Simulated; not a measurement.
Input:

Input:
```yaml
crystal:
  periodic: [false, false, false]
  atoms:
    - {symbol: C, position_ang: [-1.84173602, 0.19127436, 0.26055161]}
    - {symbol: C, position_ang: [-0.57057875, -0.05573798, -0.20511754]}
    - {symbol: O, position_ang: [-0.15854349, -0.51511608, -1.28792514]}
    - {symbol: O, position_ang: [0.44048812, 0.29759670, 0.77448175]}
    - {symbol: C, position_ang: [1.75683890, 0.05941509, 0.35600919]}
    - {symbol: H, position_ang: [-2.68720820, -0.02857798, -0.37572306]}
    - {symbol: H, position_ang: [-2.00547624, 0.60004509, 1.24728526]}
    - {symbol: H, position_ang: [2.01880587, 0.62139861, -0.54858275]}
    - {symbol: H, position_ang: [2.40702618, 0.37679533, 1.17848113]}
    - {symbol: H, position_ang: [1.94415070, -0.99921474, 0.13742706]}
basis:
  gaussian:
    orbitals: STO-3G
hamiltonian:
  xc: {name: PBE0}
total_charge: -1
```

Question: Which total energy does the run end on?

Answer: -263.83014 Eh (PBE0/STO-3G). The basis has 30 functions.

It need not be the lowest isomer of its formula. Whether it binds its extra electron was not tested at this geometry.
